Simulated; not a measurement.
The gradient vanishes at this geometry of [PH4]+ (point group C4v).

```xyz
5

P      0.0000     0.0000     0.8572
H      1.0248     0.0000    -0.2144
H      0.0000     1.0249    -0.2144
H     -1.0248     0.0000    -0.2144
H      0.0000    -1.0249    -0.2144
```
Charge +1, spin multiplicity 1.

**Question.** Is this stationary point a minimum or a saddle point for frozen-core CCSD(T)/def2-TZVP, restricted as run? Give the evidence from the Hessian.

**Answer.** Saddle of order 2, 972i, 972i cm⁻¹. Vibrational wavenumbers (cm⁻¹): 972i, 972i, 586, 1138, 1187, 2151, 2160, 2161, 2161. The lowest imaginary mode moves mainly H3, H5, H4, H2. Stepping along it and relaxing lowers the energy by 328.8 kJ/mol: the bonds are kept, in a shape that is tetrahedral (that point against this one: H–P 1.40 against 1.48 Å; sorted bond angles differing by up to 51°), and the point group is then Td (minimum).
